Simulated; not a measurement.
Nudged elastic band run: H2C32S

Input:

```yaml
crystal:
  lattice:
    - [9.864, 0.0, 0.0]
    - [-4.932, 8.542475, 0.0]
    - [0.0, 0.0, 11.0]
  atoms:
    - { symbol: C, position: [0.00098358, -0.00089399, 0.07724867] }
    - { symbol: C, position: [0.1676604, 0.08244024, 0.07733647] }
    - { symbol: C, position: [0.00100185, 0.24908885, 0.07730303] }
    - { symbol: C, position: [0.1676652, 0.33243601, 0.07731443] }
    - { symbol: C, position: [0.00102546, 0.499076, 0.0773133] }
    - { symbol: C, position: [0.16768183, 0.58242086, 0.07728045] }
    - { symbol: C, position: [0.00100184, 0.74910102, 0.0771804] }
    - { symbol: C, position: [0.1676888, 0.83241386, 0.07725877] }
    - { symbol: C, position: [0.25101474, -0.00090163, 0.07734618] }
    - { symbol: C, position: [0.41769189, 0.08242748, 0.07736835] }
    - { symbol: C, position: [0.25100221, 0.24911431, 0.07735312] }
    - { symbol: C, position: [0.41766537, 0.33243207, 0.0773652] }
    - { symbol: C, position: [0.25100406, 0.49909477, 0.07729493] }
    - { symbol: C, position: [0.41766051, 0.5824309, 0.07729758] }
    - { symbol: C, position: [0.25101868, 0.74907331, 0.07727655] }
    - { symbol: C, position: [0.4176718, 0.83241567, 0.07728999] }
    - { symbol: C, position: [0.50100821, -0.00091865, 0.07731956] }
    - { symbol: C, position: [0.66766964, 0.08241461, 0.07730726] }
    - { symbol: C, position: [0.50099728, 0.24908893, 0.07738276] }
    - { symbol: C, position: [0.66765867, 0.33239905, 0.07738849] }
    - { symbol: C, position: [0.50098156, 0.49909571, 0.07733815] }
    - { symbol: C, position: [0.66764705, 0.58243683, 0.07732403] }
    - { symbol: C, position: [0.50100116, 0.74909057, 0.07727917] }
    - { symbol: C, position: [0.66765563, 0.83243147, 0.07725281] }
    - { symbol: C, position: [0.75099629, -0.0009122, 0.07726264] }
    - { symbol: C, position: [0.91765272, 0.08243249, 0.0772712] }
    - { symbol: C, position: [0.75100445, 0.24907855, 0.07734002] }
    - { symbol: C, position: [0.91767414, 0.33241731, 0.07732184] }
    - { symbol: C, position: [0.75098246, 0.49907988, 0.07737547] }
    - { symbol: C, position: [0.91767711, 0.58240837, 0.07730332] }
    - { symbol: C, position: [0.75097815, 0.74910212, 0.07723155] }
    - { symbol: C, position: [0.91764702, 0.83243485, 0.07717471] }
    - { symbol: S, position: [-0.00774614, 0.75519609, 0.46268001] }
    - { symbol: H, position: [0.08284452, 0.86274534, 0.37873451] }
    - { symbol: H, position: [-0.09499314, 0.65233393, 0.37488528] }
basis:
  ecutwfc: 420.0
kpoints:
  mp_grid: { grid: [2, 2, 1] }
hamiltonian:
  xc: pbe
scf:
  occupations: { method: gaussian, width: 0.05 }
  lower_state_search: "off"
neb:
  images: 7
  f_tol: 0.05
  initial_path: linear
  max_iterations: 34
  optimiser: fire
  final_atoms:
    - { symbol: C, position: [0.00097814, -0.00089789, 0.07723155] }
    - { symbol: C, position: [0.16764701, 0.08243484, 0.07717471] }
    - { symbol: C, position: [0.00099628, 0.24908779, 0.07726264] }
    - { symbol: C, position: [0.16765271, 0.33243248, 0.0772712] }
    - { symbol: C, position: [0.00100444, 0.49907854, 0.07734002] }
    - { symbol: C, position: [0.16767413, 0.5824173, 0.07732184] }
    - { symbol: C, position: [0.00098245, 0.74907987, 0.07737547] }
    - { symbol: C, position: [0.1676771, 0.83240836, 0.07730332] }
    - { symbol: C, position: [0.25100183, -0.00089899, 0.0771804] }
    - { symbol: C, position: [0.41768879, 0.08241385, 0.07725877] }
    - { symbol: C, position: [0.25098357, 0.249106, 0.07724867] }
    - { symbol: C, position: [0.41766039, 0.33244023, 0.07733647] }
    - { symbol: C, position: [0.25100184, 0.49908884, 0.07730303] }
    - { symbol: C, position: [0.41766519, 0.582436, 0.07731443] }
    - { symbol: C, position: [0.25102545, 0.74907599, 0.0773133] }
    - { symbol: C, position: [0.41768182, 0.83242085, 0.07728045] }
    - { symbol: C, position: [0.50101867, -0.0009267, 0.07727655] }
    - { symbol: C, position: [0.66767179, 0.08241566, 0.07728999] }
    - { symbol: C, position: [0.50101473, 0.24909836, 0.07734618] }
    - { symbol: C, position: [0.66769188, 0.33242747, 0.07736835] }
    - { symbol: C, position: [0.5010022, 0.4991143, 0.07735312] }
    - { symbol: C, position: [0.66766536, 0.58243206, 0.0773652] }
    - { symbol: C, position: [0.50100405, 0.74909476, 0.07729493] }
    - { symbol: C, position: [0.6676605, 0.83243089, 0.07729758] }
    - { symbol: C, position: [0.75100115, -0.00090944, 0.07727917] }
    - { symbol: C, position: [0.91765562, 0.08243146, 0.07725281] }
    - { symbol: C, position: [0.7510082, 0.24908134, 0.07731956] }
    - { symbol: C, position: [0.91766963, 0.3324146, 0.07730726] }
    - { symbol: C, position: [0.75099727, 0.49908892, 0.07738276] }
    - { symbol: C, position: [0.91765866, 0.58239904, 0.07738849] }
    - { symbol: C, position: [0.75098155, 0.7490957, 0.07733815] }
    - { symbol: C, position: [0.91764704, 0.83243682, 0.07732403] }
    - { symbol: S, position: [0.24225385, 1.00519608, 0.46268001] }
    - { symbol: H, position: [0.33284451, 1.11274533, 0.37873451] }
    - { symbol: H, position: [0.15500685, 0.90233392, 0.37488528] }
  order_check: true
```

Launched with:

```bash
$ dft run input.yaml --threads 2 --pin off --max-ram 5120MiB --backend cpu --events-out ev --progress --plain --runs-dir out
```

Output, in part (warnings, iteration lines):

```
NEB end point (image 0): max|allowed force component| = 2.714e-2 eV/Å (the criterion of neb.relax_end_points is 1.000e-2)
NEB end point (image 8): max|allowed force component| = 2.714e-2 eV/Å (the criterion of neb.relax_end_points is 1.000e-2)
NEB iter   1: max|band force component| = 2.689e-2 eV/Å  barrier→ = -0.0001 eV  barrier← = -0.0001 eV  CI = image 7  CI's point: of a kind that is not told: the force calls were inconclusive, a negative curvature could not be distinguished from the path's own, the only one lies far off the path, or fixed occupations may fill a level only in part  Δτ_max = 0.0000 Å  (435 SCF iters)
```

The forces met the threshold. The highest image is an end point: on this band no image between the ends rises above it. Limits of this set-up: slab without dipole correction, no dispersion correction for a molecule that may bind weakly.

Final band:

```tsv
image	path coordinate (Å)	energy (eV)
0	0.00	0.000
1	0.51	0.000
2	1.02	-0.001
3	1.53	-0.001
4	2.04	-0.001
5	2.55	-0.001
6	3.06	0.000
7	3.57	0.000
8	4.08	0.000
```

Run time: 9.7 min on 2 threads of Arm Neoverse V2, with other jobs on the host, peak memory 3 GiB.
